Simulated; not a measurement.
Program: an electronic-structure code. Geometries: PBE0-D4/def2-TZVP. ΔE: electronic, gas phase. CCSD(T)/CBS adds triple-zeta CCSD(T) − MP2 to the extrapolated MP2 energy (def2 sets, frozen cores). Functionals use def2-TZVPP. For Br outer-core shells are correlated without core-valence functions, which leaves a few kJ/mol of doubt a bond. Scalar relativity is left out up to krypton. Each species was taken in one conformer, which may not be the lowest.

Reaction (ligand exchange at the Si–N bond): `CC(C)N(C)[SiH2]Cl` + HBr → `Cl[SiH2]Br` + `CNC(C)C`

`CC(C)N(C)[SiH2]Cl`:

```xyz
19

C    -1.790   -0.633   -0.597
C    -0.362   -0.121   -0.727
C     0.583   -1.216   -1.204
N     0.094    0.525    0.505
C     0.227   -0.313    1.678
Si    0.874    2.030    0.434
Cl    2.886    1.946   -0.088
H    -2.456    0.160   -0.253
H    -2.150   -0.994   -1.563
H    -1.855   -1.467    0.106
H    -0.368    0.667   -1.491
H     0.595   -2.062   -0.511
H     0.263   -1.596   -2.177
H     1.602   -0.837   -1.300
H     0.988   -1.093    1.563
H    -0.722   -0.797    1.929
H     0.513    0.300    2.535
H     0.234    2.852   -0.617
H     0.843    2.649    1.777
```

HBr:

```xyz
2

Br    0.464   -0.252    0.475
H    -0.464    0.252   -0.475
```

`Cl[SiH2]Br`:

Z-matrix (Å, degrees):
```
Si
Cl 1 2.041
Br 1 2.206 2 110.4
H 1 1.476 2 108.5 3 -118.6
H 1 1.476 2 108.5 3 118.6
```

`CNC(C)C`:

Z-matrix (Å, degrees):
```
C
N 1 1.445
H 1 1.101 2 115.4
H 1 1.092 2 109.4 3 121.7
H 1 1.094 2 109.2 3 -121.1
C 2 1.454 1 115.5 3 61.2
H 2 1.014 1 110.4 3 -63.7
C 6 1.527 2 114.6 1 -62.3
C 6 1.518 2 108.7 1 173.0
H 6 1.098 2 106.0 1 56.8
H 8 1.093 6 111.0 2 177.9
H 8 1.092 6 111.9 2 57.7
H 8 1.095 6 110.4 2 -62.7
H 9 1.095 6 110.4 2 64.4
H 9 1.091 6 110.6 2 -55.1
H 9 1.092 6 111.2 2 -176.3
```

CCSD(T)/CBS gives -0.27 eV.

(1) Another level gave -0.23 eV. Which?
A. SCS-MP2/def2-TZVPP
B. PBE-D4/def2-TZVPP
C. BLYP/def2-TZVPP
D. HF/def2-TZVPP

Largest T1 diagnostic among the species: 0.010.

Answers

(1) A. SCS-MP2/def2-TZVPP -0.23, BLYP -0.38, PBE-D4 -0.29, HF/def2-TZVPP -0.43 eV.

In def2-TZVPP, CCSD(T) changes the Hartree–Fock value by +0.22 eV (the triples alone add +0.03 eV) and MP2 changes it by +0.21 eV. The D4 term adds +0.15 eV with B3LYP and +0.09 eV with PBE0; it sums over pairs of atoms, weighted by their polarisabilities, and B3LYP, whose exchange is more repulsive, gets the larger term.

B3LYP here is the variant with VWN-RPA as its local correlation; programs differ in this.

CCSD(T)/CBS has its own doubt, a few kJ/mol and more with outer-core shells, so smaller differences from it don't rank the levels.

Wall times of runs on species here (2 to 19 atoms): PBE-D4/def2-TZVPP single point (4 runs), 0.55 to 2.9 s each on 2 to 4 threads, plus one NVIDIA H100 GPU for one of the runs; PBE0-D4/def2-TZVPP single point (4 runs), 0.5 to 3.4 s each on 2 to 4 threads, plus one NVIDIA H100 GPU for one of the runs; CCSD(T)/def2-TZVPP single point (4 runs), 0.89 s to 9.6 min each on 2 to 4 threads, plus one NVIDIA H100 GPU for one of the runs; PBE0-D4/def2-TZVP relaxation (4 runs), 2.5 to 30 s each on 2 to 4 threads, plus one NVIDIA H100 GPU for one of the runs; PBE0-D4/def2-TZVP vibrational analysis (3 runs), 3.5 s to 3.5 min each on 2 to 4 threads. The processor was AMD EPYC 7R13 (where recorded). Some hosts and some GPUs were shared with other jobs. The program was a development build.
